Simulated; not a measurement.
Consider the atomization: `C=CCN[SiH3]` → 3 C• + 9 H• + N• + Si•.

Computed with an electronic-structure code on PBE0-D4/def2-TZVP structures; ΔE is electronic, products minus reactants. CCSD(T)/CBS adds triple-zeta CCSD(T) − MP2 to the extrapolated MP2 energy (def2 sets, frozen cores). This one scheme is used for every species, atoms too. DFT in def2-TZVPP. No spin–orbit coupling; open shells (•) take unrestricted orbitals. Spin–orbit coupling would lower the free atoms: a little for C, Si. Each species was taken in one conformer, which may not be the lowest.

```csv
level,ΔE (eV)
r2SCAN-D4,54.01
r2SCAN0-D4,53.41
CAM-B3LYP-D4,54.44
r2SCAN0,53.33
```

Problem. What does CCSD(T)/CBS give? (Best estimate.)

Solution. Computed: +54.06 eV. The listed levels differ from it by -0.05, -0.65, 0.38, -0.73 eV.

Largest T1 diagnostic among the species: 0.012.

From BLYP to BHLYP (50 % exact exchange), in def2-TZVPP and without D4, ΔE moves by −0.79 eV: exact exchange takes away binding that semilocal exchange gives to molecules. At CCSD(T), def2-SVP lies −2.77 eV from the extrapolated value and def2-TZVPP −1.35 eV: correlation converges slowly with the basis, and small sets miss more of it in the bonded molecule than in its fragments. Leaving LDA and LC-ωPBE aside and taking each functional with its dispersion term where it has one, the values, not all of them listed here, spread over 1.94 eV, from BHLYP-D4 to PBE-D4. LDA lies +6.62 eV from PBE without D4, its usual overbinding.

For atomizations the MP2-based limit and the directly extrapolated one differ by several kJ/mol either way, and by 10 to 25 for some Ge, Se and Sn compounds, so smaller differences from it don't rank the levels.

Wall-clock times of runs on species here (14 atoms): PBE-D4/def2-TZVPP single point, 3.4 s; PBE0-D4/def2-TZVPP single point, 4.2 s; CAM-B3LYP-D4/def2-TZVPP single point, 4.8 s; r2SCAN0-D4/def2-TZVPP single point, 7.5 s; PBE0-D4/def2-TZVP relaxation, 67 s; CCSD(T)/def2-TZVPP single point, 5.4 min. They ran on 4 threads (processor not recorded). The program was a development build.
